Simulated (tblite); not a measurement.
Compound: C6H9FOSi.
Structure used (GFN2-xTB), in Å, numbered top down from 1:
```xyz
18
C6H9FOSi angstrom
C      3.3440   -0.8089    0.7707
C      2.2116   -0.7932    0.3817
C      0.8494   -0.7414   -0.0897
C      0.6836    0.3716   -1.1439
O     -0.6088    0.4132   -1.6950
C     -1.5954    0.9826   -0.8743
C     -1.9607    0.1608    0.3615
F     -2.6930   -0.9539   -0.0319
Si    -0.4065   -0.4401    1.3216
H      4.3379   -0.8403    1.1044
H      0.6188   -1.6938   -0.5813
H      0.9465    1.3466   -0.7044
H      1.3514    0.1834   -1.9902
H     -2.4727    1.0852   -1.5198
H     -1.2788    1.9810   -0.5322
H     -2.6470    0.7496    0.9798
H     -0.7305   -1.6604    2.0531
H      0.0415    0.6643    2.1782
```

Computed with GFN2-xTB (tblite): harmonic, unscaled wavenumbers at the GFN2-xTB geometry, gas phase. Against measured fundamentals such values can be off by several per cent, at times by over 20. Modes of hydrogen on silicon can be 10 to 20 % off. One conformer, not necessarily the lowest.

Harmonic wavenumbers (cm⁻¹): 50.3, 106.7, 117.6, 188.9, 219.1, 272.8, 301.4, 359.5, 374.6, 410.8, 473.1, 508.1, 562.7, 613.4, 615.4, 639.5, 660.3, 702.9, 742.1, 746.9, 887.8, 917.7, 971.7, 1022.6, 1034.3, 1056.8, 1067.9, 1110.3, 1165.1, 1188.8, 1212.3, 1250.5, 1289.0, 1289.9, 1331.1, 1338.6, 1439.2, 1469.1, 2246.1, 2284.8, 2317.0, 2854.1, 2855.3, 2914.4, 2917.1, 2952.6, 2966.5, 3396.5.

A = 2480, B = 981.4, C = 786.5 MHz; mass 144.041 u (most abundant isotopes); point group C1, symmetry number 1.

What is the zero-point energy?

Half the sum of the wavenumbers: 28707 cm⁻¹ = 82.08 kcal/mol.

What is S at 350 K and 1 bar for an ideal gas of classical rigid rotors and harmonic oscillators?

Translation 41.63, rotation 29.99, vibration 32.45: S = 104.1 cal/(mol K).

And Cp and H(350 K) − H(0)?

Cp = 45.16 cal/(mol K), of which vibrations give 37.21 (their classical limit is 48 R = 95.4); H(350 K) − H(0) = 9.07 kcal/mol without the zero-point energy, 6.29 from vibrations.

Which modes carry the vibrational entropy at 350 K?

50.3 cm⁻¹: 5.12; 106.7 cm⁻¹: 3.64; 117.6 cm⁻¹: 3.45; 188.9 cm⁻¹: 2.54; 219.1 cm⁻¹: 2.26; 272.8 cm⁻¹: 1.86 cal/(mol K); the other 42 give 13.58 together.

Blend soft modes into free rotors: weight 1/[1 + (100 cm⁻¹/ν̃)⁴] for the oscillator and the rest for a rotor with moment μB/(μ + B), μ = h/(8π²ν), B = 10⁻⁴⁴ kg m². What vibrational entropy results?

30.61 cal/(mol K) in place of 32.45, which changes −T·S at 350 K by +0.64 kcal/mol.

How do the functions run with temperature in this model?

```tsv
T (K)	S (cal/(mol K))	Cp (cal/(mol K))	H − H(0) (kcal/mol)	G − H(0) (kcal/mol)	ln q(vib)
100	68.2	17.3	1.20	-5.62	1.27
200	83.7	28.7	3.50	-13.24	3.52
300	97.5	40.0	6.94	-22.31	6.01
500	122.4	57.9	16.85	-44.37	11.19
800	153.5	74.0	36.88	-85.94	18.71
1000	170.8	80.7	52.39	-118.41	23.35
```

q(vib) and H(0) count from the zero-point level.

Hindered rotation and anharmonicity are outside this model. Other conformers, if any are populated, would add a mixing term that is left out. The structure is chiral; the term R ln 2 for an equal mix with its mirror image is left out.
